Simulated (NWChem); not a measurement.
```json
[
 {"": "A", "SMILES": "[SH][Cd][SH]", "formula": "CdH2S2", "geometry optimised at": "PBE0/def2-SVP"},
 {"": "B", "SMILES": "[SiH3][Be][Cl]", "formula": "BeSiH3Cl", "geometry optimised at": "PBE0/def2-SVP"},
 {"": "C", "SMILES": "CC=C=CC", "formula": "C5H8", "geometry optimised at": "PBE0/def2-SVP"},
 {"": "D", "SMILES": "N[SiH](F)F", "formula": "SiNH3F2", "geometry optimised at": "PBE0/def2-SVP"}
]
```

Rank by lowest singlet excitation energy, lowest first, as NWChem gives it at B3LYP/def2-SVP, full TDDFT; def2 core potentials past Kr. Flexible species stand in one conformer each, which need not be the lowest.

A (4.34 eV), C (5.77 eV), B (6.04 eV), D (7.55 eV)
